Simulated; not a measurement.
A set of 12 reactions (redistribution), with CCSD(T)/CBS values in kJ/mol:

| reaction | ΔE |
| --- | --- |
| `C=[C](I)[In]([OH])[Cl]` + `CBO` → `[OH][In]([OH])[Cl]` + `C=C(I)BC` | 87.5 |
| `C[SiH2][B](N)[AlH2]` + `NBO` → `C[SiH2]BO` + `N[B](N)[AlH2]` | 39.3 |
| `O[SiH](F)[TeH]` + `CS[SiH]1CC1` → `C[Te][SiH](O)F` + `S[SiH]1CC1` | -17.3 |
| `O[SiH2]C[AsH2]` + `FC[SiH2][SiH3]` → `[SiH3]C[AsH2]` + `OC(F)[SiH2][SiH3]` | 149.5 |
| `N[Si]S` + `[CH3][In]([Cl])[Cl]` → `C[Si]N` + `[SH][In]([Cl])[Cl]` | 18.4 |
| `CC[Si]CC` + `CO[Si]Cl` → `CC[Si]OC` + `CC[Si]Cl` | 15.3 |
| `CO[Si]1(F)CO1` + `O=C=[N][SnH2][Cl]` → `CO[Si]1(Cl)CO1` + `O=C=[N][SnH2][F]` | 77.0 |
| `O[SiH2]C[AsH2]` + `[OH][GeH2][NH][SiH3]` → `O[SiH2][NH][GeH2][OH]` + `[SiH3]C[AsH2]` | -17.1 |
| `O[SiH2]S[SiH](O)O` + `C[S][GeH3]` → `CS[SiH](O)O` + `O[SiH2][S][GeH3]` | 7.0 |
| `BBC[SiH3]` + `CB(O)S` → `BB(C)C[SiH3]` + `OBS` | 4.3 |
| `B[CH](C)[ZnH]` + `OCO[SiH2]F` → `F[SiH2][O][ZnH]` + `BC(C)CO` | -81.8 |
| `[NH2][In]([SH])[O][SiH3]` + `F[Si]F` → `[F][In]([SH])[O][SiH3]` + `N[Si]F` | 31.5 |

Program: an electronic-structure code. Geometries: PBE0-D4/def2-TZVP. ΔE: electronic, gas phase. CCSD(T)/CBS is the MP2 limit (def2-TZVPP, def2-QZVPP) plus CCSD(T) − MP2 in def2-TZVPP, frozen cores. This one scheme is used for every species. Functionals use def2-TZVPP. B3LYP here is the variant with VWN-RPA as its local correlation; programs differ in this. Elements past krypton have def2 core potentials. For As, Ge, I, In, Sn, Te outer-core shells are correlated without core-valence functions, which leaves a few kJ/mol of doubt a bond. Scalar relativity is left out up to krypton. Each species was taken in one conformer, which may not be the lowest. Close contacts that the SMILES don't draw, and that count in the energies: O···B 1.76 Å in `BC(C)CO`.

Question: Give the mean, mean absolute and largest difference (level minus CCSD(T)/CBS, kJ/mol) for: PBE0-D4, B3LYP-D4, ωB97X-V, ωB97M-V, B2PLYP, PBE, r2SCAN, B3LYP, CCSD/def2-TZVPP, CCSD(T)/def2-TZVPP, HF/def2-QZVPP, SCS-MP2/def2-QZVPP, MP2/CBS(def2), CCSD/CBS(def2). (An estimate is asked.)

Answer: Computed: 
```
             level  mean  mean absolute  largest
           PBE0-D4  -0.1            4.0     11.3
          B3LYP-D4   0.1            3.4     13.3
           ωB97X-V  -1.7            3.2    -10.1
           ωB97M-V   0.2            2.5      5.7
            B2PLYP   0.4            2.1     -5.5
               PBE  -1.0            6.5     17.0
            r2SCAN  -0.2            4.1    -12.1
             B3LYP   0.3            4.1     13.3
   CCSD/def2-TZVPP   0.8            1.8      5.7
CCSD(T)/def2-TZVPP   0.8            1.5      5.5
     HF/def2-QZVPP   0.0            6.2     15.1
SCS-MP2/def2-QZVPP   0.1            1.6     -5.6
     MP2/CBS(def2)   0.8            2.3      8.0
    CCSD/CBS(def2)   0.0            1.2      3.2
```

The largest T1 diagnostic in the set is 0.016, for `[OH][In]([OH])[Cl]` (customary mark 0.02).

CCSD(T)/CBS is a level of theory with its own doubt, and the functionals carry their triple-zeta basis error, so these figures describe this set and don't rank the functionals.

Wall-clock times of runs on species here (3 to 15 atoms): PBE0-D4/def2-TZVPP single point (46 runs), 0.65 to 15 s each on 2 to 4 threads, plus one NVIDIA H100 GPU for 3 of the runs; wB97X-V/def2-TZVPP single point (46 runs), 1.9 to 33 s each on 2 to 4 threads, plus one NVIDIA H100 GPU for 3 of the runs; wB97M-V/def2-TZVPP single point (46 runs), 2.8 to 43 s each on 2 to 4 threads, plus one NVIDIA H100 GPU for 3 of the runs; MP2/def2-QZVPP single point (39 runs), 4.2 to 46 s each on 2 to 4 threads, plus one NVIDIA H100 GPU for 4 of the runs; PBE0-D4/def2-TZVP relaxation (46 runs), 4.4 s to 1.9 min each on 2 to 4 threads, plus one NVIDIA H100 GPU for 4 of the runs; CCSD(T)/def2-TZVPP single point (44 runs), 1.9 s to 18 min each on 2 to 4 threads, plus one NVIDIA H100 GPU for 5 of the runs. They ran on various AMD EPYC, Arm Neoverse and Intel Xeon processors (where recorded). Some hosts and some GPUs were shared, and the program was a development build.
